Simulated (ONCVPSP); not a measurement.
**Building the ONCV potential for Ca (PBEsol, scalar-relativistic).**

- Element: calcium (Ca)
- Generator: ONCVPSP 4.0.1
- Type: optimised norm-conserving Vanderbilt (ONCV)
- Functional: PBEsol
- Relativity: scalar-relativistic
- Frozen core: [Ne] 3s2
- Valence charge: 8
- Reference configuration: 3p6 4s1.75 4p0.25
- Partial waves: 4s: rc 2.60 bohr, ncon 5, nbas 8, qcut 2.5 1/bohr, 3 projectors, debl 0.6 Ha; 3p+4p: rc 2.10 bohr, ncon 4, nbas 8, qcut 5.6 1/bohr, 2 projectors; d scattering state at 0.42 Ha: rc 2.10 bohr, ncon 4, nbas 8, qcut 5.5 1/bohr, 2 projectors, debl 3.8 Ha
- Local potential: polynomial inside 1.95 bohr (lpopt 3, dvloc0 4 Ha)
- Core correction: Teter function, fcfact 4, rcfact 1.05

All-electron outer shells of the reference configuration (PBEsol, scalar-relativistic, ld1.x):

```csv
shell,level (eV),outermost node (bohr),outermost maximum (bohr)
3s,-47.31,0.45,0.99
3p,-28.30,0.42,1.04
4s,-3.94,1.43,3.38
4p,-1.54,1.63,4.34
```

Problem. Is a potential produced?

Solution. No. ONCVPSP 4.0.1 stopped with "optimize: ERROR ps0norm > uunorm, code will stop": the continuity conditions at rc already need more norm inside rc than the all-electron wave has, so norm conservation cannot be met. It happened in the s channel.

Run time: the ONCVPSP run behind this lasted 0.5 s of wall time on one thread (processor not recorded).
